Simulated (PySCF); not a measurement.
Cl₃Si, charge +1, singlet, geometry from GFN2-xTB (a state made from the parent by changing its charge); CCSD(T)/STO-3G (PySCF).

PySCF was given this input:
```python
from pyscf import gto, scf, cc

mol = gto.M(
    atom='''
Cl    1.886515   -0.449020   -0.026176
Si   -0.000000   -0.000000   -0.000000
Cl   -1.332436   -1.409159   -0.011368
Cl   -0.554079    1.858179    0.037544
''',
    basis='sto-3g',
    charge=1,
    spin=0,
    verbose=4,
)

mf = scf.RHF(mol)
mf.kernel()

mycc = cc.CCSD(mf)
mycc.kernel()
et = mycc.ccsd_t()
print('E(CCSD(T)) = %.10f' % (mycc.e_tot + et))
```

What the program printed (banner, timings and long lists left out):

```
PySCF version 2.14.0

[INPUT] verbose = 4
[INPUT] num. atoms = 4
[INPUT] num. electrons = 64
[INPUT] charge = 1
[INPUT] spin (= nelec alpha-beta = 2S) = 0
[INPUT] symmetry False subgroup None
[INPUT] Mole.unit = angstrom
[INPUT] Symbol           X                Y                Z      unit          X                Y                Z       unit  Magmom
[INPUT]  1 Cl     1.886515000000  -0.449020000000  -0.026176000000 AA    3.564996679884  -0.848524824452  -0.049465471037 Bohr   0.0
[INPUT]  2 Si     0.000000000000   0.000000000000   0.000000000000 AA    0.000000000000   0.000000000000   0.000000000000 Bohr   0.0
[INPUT]  3 Cl    -1.332436000000  -1.409159000000  -0.011368000000 AA   -2.517939118511  -2.662924575966  -0.021482406584 Bohr   0.0
[INPUT]  4 Cl    -0.554079000000   1.858179000000   0.037544000000 AA   -1.047057561373   3.511449400418   0.070947877621 Bohr   0.0

nuclear repulsion = 331.402182940875
number of shells = 20
number of NR pGTOs = 108
number of NR cGTOs = 36
basis = sto-3g
ecp = {}

******** <class 'pyscf.scf.hf.RHF'> ********
method = RHF
initial guess = minao
damping factor = 0
level_shift factor = 0
DIIS = <class 'pyscf.scf.diis.CDIIS'>
diis_start_cycle = 1
diis_space = 8
diis_damp = 0
SCF conv_tol = 1e-09
SCF conv_tol_grad = None
SCF max_cycles = 50
direct_scf = True
direct_scf_tol = 1e-13
Set gradient conv threshold to 3.16228e-05
Initial guess from minao.
init E= -1649.15747082325
  HOMO = -0.520038522898831  LUMO = 0.000326082642844727  gap/eV = 14.15984
cycle= 1 E= -1649.04193001453  delta_E= 0.116  |g|= 0.527  |ddm|= 2.71
  HOMO = -0.677297800237576  LUMO = -0.267355897304213  gap/eV = 11.15509
cycle= 2 E= -1649.16961259054  delta_E= -0.128  |g|= 0.175  |ddm|= 1.54
  HOMO = -0.689797508774204  LUMO = -0.166539354921873  gap/eV = 14.23858
cycle= 3 E= -1649.18224885916  delta_E= -0.0126  |g|= 0.0151  |ddm|= 0.343
  HOMO = -0.690500471043848  LUMO = -0.161195703887047  gap/eV = 14.40312
cycle= 4 E= -1649.18246092551  delta_E= -0.000212  |g|= 0.00263  |ddm|= 0.0599
  HOMO = -0.690420759788678  LUMO = -0.162142201719252  gap/eV = 14.37519
cycle= 5 E= -1649.1824692694  delta_E= -8.34e-06  |g|= 0.000742  |ddm|= 0.0105
  HOMO = -0.690396080829442  LUMO = -0.162023651758653  gap/eV = 14.37775
cycle= 6 E= -1649.18246986897  delta_E= -6e-07  |g|= 9.01e-05  |ddm|= 0.00313
  HOMO = -0.690383415080714  LUMO = -0.162045174992878  gap/eV = 14.37682
cycle= 7 E= -1649.18246987861  delta_E= -9.65e-09  |g|= 7.47e-06  |ddm|= 0.000405
  HOMO = -0.690381891743033  LUMO = -0.162044004604691  gap/eV = 14.37681
cycle= 8 E= -1649.18246987865  delta_E= -3.96e-11  |g|= 4.61e-07  |ddm|= 2.3e-05
  HOMO = -0.690381870903189  LUMO = -0.16204411984919  gap/eV = 14.37680
Extra cycle  E= -1649.18246987865  delta_E= 1.82e-12  |g|= 1.44e-07  |ddm|= 1.34e-06
converged SCF energy = -1649.18246987865

******** <class 'pyscf.cc.ccsd.CCSD'> ********
CC2 = 0
CCSD nocc = 32, nmo = 36
max_cycle = 50
direct = 0
conv_tol = 1e-07
conv_tol_normt = 1e-05
diis_space = 6
diis_start_cycle = 0
diis_start_energy_diff = 1e+09
Init t2, MP2 energy = -1649.24857466302  E_corr(MP2) -0.0661047843665531
Init E_corr(CCSD) = -0.0661047843665644
cycle = 1  E_corr(CCSD) = -0.0713851515221984  dE = -0.00528036716  norm(t1,t2) = 0.0529874
cycle = 2  E_corr(CCSD) = -0.0757193216318482  dE = -0.00433417011  norm(t1,t2) = 0.016721
cycle = 3  E_corr(CCSD) = -0.0766758368346749  dE = -0.000956515203  norm(t1,t2) = 0.00800835
cycle = 4  E_corr(CCSD) = -0.077315210466134  dE = -0.000639373631  norm(t1,t2) = 0.00274886
cycle = 5  E_corr(CCSD) = -0.0772541470827336  dE = 6.10633834e-05  norm(t1,t2) = 0.000646809
cycle = 6  E_corr(CCSD) = -0.0772572353553991  dE = -3.08827267e-06  norm(t1,t2) = 0.000106072
cycle = 7  E_corr(CCSD) = -0.0772582203091753  dE = -9.84953776e-07  norm(t1,t2) = 3.69438e-05
cycle = 8  E_corr(CCSD) = -0.0772579934781674  dE = 2.26831008e-07  norm(t1,t2) = 5.86368e-06
cycle = 9  E_corr(CCSD) = -0.0772579416798008  dE = 5.17983666e-08  norm(t1,t2) = 2.16748e-06
CCSD converged
E(CCSD) = -1649.259727820331  E_corr = -0.07725794167980082
CCSD(T) correction = -0.00442213759816719
E(CCSD(T)) = -1649.2641499579
```
